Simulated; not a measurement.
Species: Fr66+. Configuration: [Ar] 3d2 6s1 (not the ground configuration). Method: Dirac Kohn-Sham, PBE, spin-unpolarised, spherical densities, point nucleus; open shells fill j = l - 1/2 first; computed with a radial shooting solver on a logarithmic mesh with Libxc functionals.

Radial electron density D(r) = 4 pi r^2 rho(r):

```
   r/bohr * D(r) (the largest magnitude, 151, reaches the edge; | marks zero)
0.0005785 |  *
0.0007532 |   *
 0.000973 |     *
 0.001267 |        *
 0.001637 |           *
 0.002131 |                *
 0.002753 |                     *
 0.003585 |                            *
 0.004668 |                                   *
 0.006029 |                                         *
 0.007851 |                                              *
  0.01014 |                                               *
  0.01321 |                                             *
  0.01706 |                                         *
  0.02221 |                                         *
  0.02892 |                                               *
  0.03736 |                                                      *
  0.04865 |                                                      *
  0.06284 |                                          *
  0.08183 |                            *
   0.1057 |                           *
   0.1376 |                             *
   0.1792 |                    *
   0.2315 |       *
   0.3015 |*
   0.3894 *
   0.5071 *
    0.655 |*
   0.8529 |*
    1.111 *
    1.435 *
```

D(r) has 5 maxima, at r = 0.00974, 0.0428, 0.131, 0.405, 0.756 bohr, and minima at 0.0199, 0.0953, 0.359, 0.541 bohr, inside which lie 2.07, 10.86, 20.09, 20.23 electrons.

Time and hardware: the run behind this took 0.06 s (wall time) on one thread (processor not recorded).
